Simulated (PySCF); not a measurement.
Isomers of C6H13PS.

All values: PBE0/pcSseg-1 (PySCF) at GFN2-xTB geometries, gas phase, one conformer each.

Problem. Rank by LUMO energy, highest first.
A. `[CH3:1][CH2:2][P@:3]1(=[S:4])[CH2:5][C@H:6]([CH3:7])[CH2:8]1` with C1–C2–P3–S4 -55°
B. `[CH2:1]=[C:2]([CH3:3])[P:4]([CH3:5])[CH2:6][S:7][CH3:8]` with C1–C2–P4–C5 132°, C2–P4–C6–S7 164°, P4–C6–S7–C8 168°
C. `[CH2:1]=[CH:2][P@H:3](=[S:4])[C:5]([CH3:6])([CH3:7])[CH3:8]` with C1–C2–P3–S4 13°
D. `[CH3:1][CH2:2][P@@:3]1(=[S:4])[C@H:5]([CH3:6])[C@@H:7]1[CH3:8]` with C1–C2–P3–S4 58°
E. `[CH2:1]=[CH:2][CH2:3][P@@:4]([CH3:5])(=[S:6])[CH2:7][CH3:8]` with C1–C2–C3–P4 113°, C2–C3–P4–C5 -66°, C3–P4–C7–C8 -74°
F. `[CH2:1]=[CH:2][P@@:3]([CH3:4])(=[S:5])[CH:6]([CH3:7])[CH3:8]` with C1–C2–P3–C4 -127°, C2–P3–C6–C7 -68°

Solution. A (0.77 eV), D (0.51 eV), B (0.07 eV), E (-0.05 eV), F (-0.63 eV), C (-0.85 eV).

Problem. Rank by the highest Hirshfeld charge on any atom, highest value first.
A. `[CH2:1]=[CH:2][CH2:3][P@@:4]([CH3:5])(=[S:6])[CH2:7][CH3:8]` with C1–C2–C3–P4 113°, C2–C3–P4–C5 -66°, C3–P4–C7–C8 -74°
B. `[CH2:1]=[C:2]([CH3:3])[P:4]([CH3:5])[CH2:6][S:7][CH3:8]` with C1–C2–P4–C5 132°, C2–P4–C6–S7 164°, P4–C6–S7–C8 168°
C. `[CH3:1][S:2][CH2:3][PH:4][CH:5]1[CH2:6][CH2:7][CH2:8]1` with C1–S2–C3–P4 64°, S2–C3–P4–C5 75°, C3–P4–C5–C6 60°, P4–C5–C6–C7 132°, C5–C6–C7–C8 -12°, C6–C7–C8–C5 12°, P4–C5–C8–C7 -134°
D. `[CH3:1][CH2:2][P@:3]1(=[S:4])[CH2:5][C@H:6]([CH3:7])[CH2:8]1` with C1–C2–P3–S4 -55°
E. `[CH3:1][C@@H:2]1[CH2:3][CH2:4][CH2:5][CH2:6][P@H:7]1=[S:8]` with C1–C2–C3–C4 179°, C2–C3–C4–C5 67°, C3–C4–C5–C6 -65°, C4–C5–C6–P7 58°

Solution. A (+0.359 e), D (+0.345 e), E (+0.317 e), B (+0.150 e), C (+0.108 e).

Problem. Rank by the lowest Hirshfeld charge on any atom, highest value first.
A. `[CH2:1]=[CH:2][P@@:3]([CH3:4])(=[S:5])[CH:6]([CH3:7])[CH3:8]` with C1–C2–P3–C4 -127°, C2–P3–C6–C7 -68°
B. `[CH3:1][CH2:2][P:3]1[CH2:4][CH2:5][S:6][CH2:7][CH2:8]1` with C1–C2–P3–C4 -176°, C2–P3–C4–C5 164°, P3–C4–C5–S6 -72°, C4–C5–S6–C7 62°, C5–S6–C7–C8 -62°
C. `[CH3:1][C@@H:2]1[CH2:3][CH2:4][CH2:5][CH2:6][P@H:7]1=[S:8]` with C1–C2–C3–C4 179°, C2–C3–C4–C5 67°, C3–C4–C5–C6 -65°, C4–C5–C6–P7 58°
D. `[CH2:1]=[CH:2][CH2:3][P@@:4]([CH3:5])(=[S:6])[CH2:7][CH3:8]` with C1–C2–C3–P4 113°, C2–C3–P4–C5 -66°, C3–P4–C7–C8 -74°
E. `[CH2:1]=[C:2]([CH3:3])[P:4]([CH3:5])[CH2:6][S:7][CH3:8]` with C1–C2–P4–C5 132°, C2–P4–C6–S7 164°, P4–C6–S7–C8 168°
F. `[CH3:1][CH:2]([CH3:3])[C@@H:4]1[CH2:5][CH2:6][P@@H:7]1=[S:8]` with C1–C2–C4–C5 176°, C2–C4–C5–C6 -105°, C4–C5–C6–P7 -16°, C5–C6–P7–S8 145°, C2–C4–P7–C6 107°

Solution. B (-0.122 e), E (-0.169 e), F (-0.286 e), A (-0.302 e), D (-0.325 e), C (-0.335 e).

All values together:

| SMILES | μ (D) | HOMO (eV) | LUMO (eV) | lowest IAO charge (e) | highest IAO charge (e) | lowest Hirshfeld charge (e) | highest Hirshfeld charge (e) |
| --- | --- | --- | --- | --- | --- | --- | --- |
| CC(C)[C@@H]1CC[P@@H]1=S | 4.37 | -6.55 | 0.29 | -0.561 (S) | +0.890 (P) | -0.286 (S) | +0.314 (P) |
| C[C@@H]1CCCC[P@H]1=S | 5.07 | -6.39 | 0.71 | -0.616 (S) | +0.949 (P) | -0.335 (S) | +0.317 (P) |
| C=CC[P@@](C)(=S)CC | 4.50 | -6.37 | -0.05 | -0.652 (C) | +1.085 (P) | -0.325 (S) | +0.359 (P) |
| CC[P@]1(=S)C[C@H](C)C1 | 4.74 | -6.38 | 0.77 | -0.598 (S) | +1.048 (P) | -0.326 (S) | +0.345 (P) |
| C=C[P@@](C)(=S)C(C)C | 4.32 | -6.40 | -0.63 | -0.649 (C) | +1.075 (P) | -0.302 (S) | +0.354 (P) |
| CC(C)[P@@H](=S)C1CC1 | 4.51 | -6.48 | 0.71 | -0.613 (S) | +0.953 (P) | -0.299 (S) | +0.326 (P) |
| CC[P@@]1(=S)[C@H](C)[C@@H]1C | 4.37 | -6.13 | 0.51 | -0.577 (S) | +0.951 (P) | -0.293 (S) | +0.307 (P) |
| CCP1CCSCC1 | 1.51 | -6.33 | 0.87 | -0.441 (C) | +0.465 (P) | -0.122 (C) | +0.145 (P) |
| CSCPC1CCC1 | 0.91 | -6.25 | 0.60 | -0.522 (C) | +0.326 (P) | -0.126 (C) | +0.108 (P) |
| C=C[P@H](=S)C(C)(C)C | 4.35 | -6.51 | -0.85 | -0.607 (S) | +0.936 (P) | -0.295 (S) | +0.318 (P) |
| C[C@@H]1CCC[P@@]1(C)=S | 5.03 | -6.21 | 0.88 | -0.651 (C) | +1.057 (P) | -0.355 (S) | +0.348 (P) |
| C=C(C)P(C)CSC | 2.04 | -6.38 | 0.07 | -0.610 (C) | +0.521 (P) | -0.169 (C) | +0.150 (P) |

Conformers: `[CH3:1][CH:2]([CH3:3])[C@@H:4]1[CH2:5][CH2:6][P@@H:7]1=[S:8]` with C1–C2–C4–C5 176°, C2–C4–C5–C6 -105°, C4–C5–C6–P7 -16°, C5–C6–P7–S8 145°, C2–C4–P7–C6 107°; `[CH3:1][C@@H:2]1[CH2:3][CH2:4][CH2:5][CH2:6][P@H:7]1=[S:8]` with C1–C2–C3–C4 179°, C2–C3–C4–C5 67°, C3–C4–C5–C6 -65°, C4–C5–C6–P7 58°; `[CH2:1]=[CH:2][CH2:3][P@@:4]([CH3:5])(=[S:6])[CH2:7][CH3:8]` with C1–C2–C3–P4 113°, C2–C3–P4–C5 -66°, C3–P4–C7–C8 -74°; `[CH3:1][CH2:2][P@:3]1(=[S:4])[CH2:5][C@H:6]([CH3:7])[CH2:8]1` with C1–C2–P3–S4 -55°; `[CH2:1]=[CH:2][P@@:3]([CH3:4])(=[S:5])[CH:6]([CH3:7])[CH3:8]` with C1–C2–P3–C4 -127°, C2–P3–C6–C7 -68°; `[CH3:1][CH:2]([CH3:3])[P@@H:4](=[S:5])[CH:6]1[CH2:7][CH2:8]1` with C1–C2–P4–S5 59°, C2–P4–C6–C7 -144°; `[CH3:1][CH2:2][P@@:3]1(=[S:4])[C@H:5]([CH3:6])[C@@H:7]1[CH3:8]` with C1–C2–P3–S4 58°; `[CH3:1][CH2:2][P:3]1[CH2:4][CH2:5][S:6][CH2:7][CH2:8]1` with C1–C2–P3–C4 -176°, C2–P3–C4–C5 164°, P3–C4–C5–S6 -72°, C4–C5–S6–C7 62°, C5–S6–C7–C8 -62°; `[CH3:1][S:2][CH2:3][PH:4][CH:5]1[CH2:6][CH2:7][CH2:8]1` with C1–S2–C3–P4 64°, S2–C3–P4–C5 75°, C3–P4–C5–C6 60°, P4–C5–C6–C7 132°, C5–C6–C7–C8 -12°, C6–C7–C8–C5 12°, P4–C5–C8–C7 -134°; `[CH2:1]=[CH:2][P@H:3](=[S:4])[C:5]([CH3:6])([CH3:7])[CH3:8]` with C1–C2–P3–S4 13°; `[CH3:1][C@@H:2]1[CH2:3][CH2:4][CH2:5][P@@:6]1([CH3:7])=[S:8]` with C1–C2–C3–C4 -167°, C2–C3–C4–C5 51°, C3–C4–C5–P6 -34°, C4–C5–P6–C7 117°; `[CH2:1]=[C:2]([CH3:3])[P:4]([CH3:5])[CH2:6][S:7][CH3:8]` with C1–C2–P4–C5 132°, C2–P4–C6–S7 164°, P4–C6–S7–C8 168°.

Run times: 12 timed runs behind this (PBE0/pcSseg-1 NMR shielding; inputs of 21 atoms) took 38 s to 2.5 min of wall time each (median 90 s), on one thread of various Arm Neoverse processors (where recorded). Some hosts were shared with other jobs.
